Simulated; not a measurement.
Problem. These are the eigenvalues of the occupied orbitals of an atom or ion with whole-number occupations (eV). Calculated with a radial shooting solver on a logarithmic mesh with Libxc functionals: scalar-relativistic Kohn-Sham, PBE, spin-unpolarised, spherical densities, point nucleus.

| orbital | eigenvalue |
|---|---|
| 1s | -137532.4 |
| 2s | -30305.99 |
| 2p | -25588.70 |
| 3s | -11168.67 |
| 3p | -9849.131 |
| 3d | -8887.971 |

Which element is it, and in what charge state? The configuration may be excited.

Solution. Z = 97, berkelium, charge +71: Bk71+ in [Ar] 3d8. The list shows which subshells hold electrons but not how many an open one holds; the 1s level, -5054.2 hartree, gives Z - s = 100.5 by -(Z - s)^2/2, which with screening and relativity narrows Z to a few neighbours, and the depths of the outer levels then fix element, charge and occupations together.

Timing: the calculation behind this took 0.08 s of wall time on one thread (processor not recorded).
